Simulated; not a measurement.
Results of a calculation; reference values are marked as such.
All-electron atom: Sb III in [Kr] 4d10 5s2 5p1. Code: a radial shooting solver on a logarithmic mesh with Libxc functionals. Model: Dirac Kohn-Sham, PW91, spin-unpolarised, spherical densities, finite nucleus; open shells are shared between the two j in proportion to 2j + 1; Fermi nuclear charge, rms radius 4.6802 fm.

Normalised radial functions P(r) = r R(r) (large component), r in bohr:

r,4d5/2
0.001336,0.0000
0.002108,0.0000
0.003326,0.0001
0.005289,0.0002
0.008345,0.0008
0.01317,0.0030
0.02077,0.0102
0.03278,0.0327
0.05171,0.0944
0.08159,0.2323
0.1298,0.4502
0.2047,0.5688
0.323,0.2422
0.5096,-0.5488
0.8041,-1.0668
1.269,-0.8048
2.002,-0.2988
3.183,-0.0451
5.022,-0.0019
7.924,0.0000
12.5,0.0000

4d5/2: eigenvalue -51.401 eV, 1 radial node at r = 0.378 bohr, <r> = 1.03 bohr, 90 % of the charge inside 1.59 bohr.

The run behind this needed 0.19 s on one thread (processor not recorded).
